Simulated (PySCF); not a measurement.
**Bond energies at MP2/def2-SVP beside a composite method**

PySCF, lowest determinants of a PBE0 search. The composite is CCSD(T) extrapolated to the basis-set limit from two correlation-consistent sets, with core-valence (CV) and scalar-relativistic (SR) terms as its label shows; it has no spin–orbit coupling and nothing beyond (T).

| species | state (unpaired electrons) | De MP2 (eV) | De composite (eV) | composite | dissociates to |
| --- | --- | --- | --- | --- | --- |
| SbBr | triplet (π ↑↑) | 2.23 | 2.63 | CCSD(T)/CBS(DT) | Sb + Br |
| AtN | triplet (π ↑↑) | 0.68 | 1.65 | CCSD(T)/CBS(TQ)+CV | At + N |
| GeTe | singlet (closed shell) | 4.11 | 4.34 | CCSD(T)/CBS(DT) | Ge + Te |
| RbF | singlet (closed shell) | 4.22 | 5.09 | CCSD(T)/CBS(DT)+CV | Rb + F |
| KRb | singlet (closed shell) | 0.31 | 0.53 | CCSD(T)/CBS(DT) | K + Rb |
| SiN⁺ | triplet (π ↑↑) | 1.79 | 2.55 | CCSD(T)/CBS(TQ)+CV+SR | Si⁺ + N |
| N2 | singlet (closed shell) | 9.55 | 9.89 | CCSD(T)/CBS(TQ)+CV+SR | N + N |
| SnI | doublet (π ↑) | 2.67 | 2.95 | CCSD(T)/CBS(DT) | Sn + I |

**Question.** Does MP2 bind more or less than the composite, by how much on average, and where is the difference largest?

**Answer.** MP2/def2-SVP binds less on average, method and basis taken together: the mean signed difference is -0.51 eV and the mean absolute one 0.51 eV; it is largest for AtN (-0.97 eV).

The molecules are drawn from runs that passed checks on state, spin purity and fit, so the hardest cases are missing and the errors look smaller than over all diatomics.

Correlated steps freeze the inner cores (1 to 19 orbitals); shallow outer-core shells are correlated. UHF and ROHF references stand side by side, which adds small steps between rows. Weak bonds: KRb. Basis-set superposition, not corrected here, can be much of De in a small basis, most of all at correlated wavefunction levels. These are scalar-relativistic numbers at best; spin–orbit coupling would shift them, the dissociation energy most. For an ion De counts to the pair picked by the measured ionisation energies or electron affinities, which need not be the lowest pair at this level. Where the molecule has an RHF reference, its open-shell atoms are computed with UHF. The CCSD T1 diagnostic is raised in AtN, GeTe, a sign that a single reference may not be enough there. States were picked by a PBE0 search and need not be the measured ground states.
